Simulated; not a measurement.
The numbers below are computed, except where a source is named.
All-electron atom: Eu3+ in [Xe] 4f6.

Level of theory: Dirac Kohn-Sham, B86b exchange with PBE correlation, spin-unpolarised, spherical densities, point nucleus; open shells are shared between the two j in proportion to 2j + 1 (a radial shooting solver on a logarithmic mesh with Libxc functionals).

Energy parts (hartree):
| part | energy |
|---|---|
| total | -10851.6055 |
| kinetic | 11801.4830 |
| electron-nucleus | -26561.9049 |
| Hartree | 4152.0213 |
| exchange-correlation | -243.2049 |

Orbitals (lengths in bohr, moments of r in powers of bohr):
| orbital | occ. | eigenvalue (hartree) | <r^2> |
|---|---|---|---|
| 1s1/2 | 2 | -1777.117 | 0.0006790 |
| 2s1/2 | 2 | -292.6517 | 0.01062 |
| 2p1/2 | 2 | -277.6707 | 0.007724 |
| 2p3/2 | 4 | -253.8522 | 0.008963 |
| 3s1/2 | 2 | -65.33302 | 0.07105 |
| 3p1/2 | 2 | -58.86874 | 0.06632 |
| 3p3/2 | 4 | -54.01381 | 0.07345 |
| 3d3/2 | 4 | -42.83767 | 0.05887 |
| 3d5/2 | 6 | -41.78172 | 0.06086 |
| 4s1/2 | 2 | -13.90936 | 0.3608 |
| 4p1/2 | 2 | -11.41093 | 0.3804 |
| 4p3/2 | 4 | -10.33569 | 0.4194 |
| 4d3/2 | 4 | -6.22283 | 0.4834 |
| 4d5/2 | 6 | -6.02910 | 0.4988 |
| 4f5/2 | 2.57143 | -1.22978 | 0.9795 |
| 4f7/2 | 3.42857 | -1.20481 | 1.005 |
| 5s1/2 | 2 | -2.67545 | 2.045 |
| 5p1/2 | 2 | -1.98002 | 2.536 |
| 5p3/2 | 4 | -1.82529 | 2.821 |
| 5d3/2 | 0 | -0.91190 | 5.363 |
| 5d5/2 | 0 | -0.89641 | 5.531 |
| 6s1/2 | 0 | -0.81539 | 11.02 |

The highest occupied level is 4f7/2 at -32.785 eV. The density falls to 0.001 e/bohr^3 at r = 3.28 bohr.

Run time: the run behind this needed 0.23 s on one thread (processor not recorded).
